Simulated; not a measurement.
Reactions of H5NS2Si, SMILES `N[SiH2]SS`.

Isolated molecules relaxed with PBE0-D4/def2-TZVP; ΔE leaves out vibrations. CBS: MP2 limit from def2 TZ/QZ plus the TZ coupled-cluster correction, frozen cores. This one scheme is used for every species, atoms too. DFT in def2-TZVPP. B3LYP here is the variant with VWN-RPA as its local correlation; programs differ in this. Open shells (•) are unrestricted, without spin–orbit coupling. Spin–orbit coupling would lower the free atoms: a little for S, Si. Bonds to Se are less sure, by a few kJ/mol each and by 10 to 20 or more in all where they break to atoms, as the def2 sets lack core-valence functions. Scalar relativity is left out up to krypton. Each species was taken in one conformer, which may not be the lowest.

| reaction | B3LYP-D4 (eV) | PBE0-D4 (eV) |
| --- | --- | --- |
| `N[SiH2]SS` → `SS` + `N[SiH]` | 2.28 | 2.45 |
| `N[SiH2]SS` + `[SiH3][SeH]` → `N[SiH2][Se][SiH3]` + `SS` | -0.04 | -0.07 |
| `N[SiH2]SS` + `NCN` → `NCN[SiH2]N` + `SS` | 0.09 | 0.16 |
| `N[SiH2]SS` + `BNC` → `BN(C)[SiH2]N` + `SS` | 0.26 | 0.32 |
| `N[SiH2]SS` + `[SiH3]S` → `N[SiH2]S[SiH3]` + `SS` | 0.00 | -0.02 |
| `N[SiH2]SS` → 5 H• + N• + 2 S• + Si• | 28.79 | 28.67 |
| `N[SiH2]SS` + CH₄ → `C[SiH2]SS` + NH₃ | 0.64 | 0.58 |
| `N[SiH2]SS` + H₂ → `[SiH3]SS` + NH₃ | 0.42 | 0.38 |
| `N[SiH2]SS` + BH₃ → `B[SiH2]N` + `SS` | 0.97 | 0.92 |
| `N[SiH2]SS` + H–F → `F[SiH2]SS` + NH₃ | -0.79 | -0.74 |

Problem. Give the CCSD(T)/CBS values in the same order. (Best estimate.)

Solution. The program gave: 2.37, -0.06, 0.10, 0.25, -0.01, 28.86, 0.61, 0.42, 0.98, -0.77 eV.

Largest T1 diagnostic: 0.015, for `N[SiH]`.

Wall-clock times of runs on species here (2 to 14 atoms): PBE0-D4/def2-TZVPP single point (20 runs), 0.05 to 6 s each; B3LYP-D4/def2-TZVPP single point (20 runs), 0.1 to 8.5 s each; CCSD(T)/def2-TZVPP single point (20 runs), 0.1 s to 7.9 min each; PBE0-D4/def2-TZVP vibrational analysis (16 runs), 0.15 s to 3.6 min each. They ran on 2 to 4 threads of various AMD EPYC, Arm Neoverse and Intel Xeon processors (where recorded). Some hosts were shared, and the program was a development build.
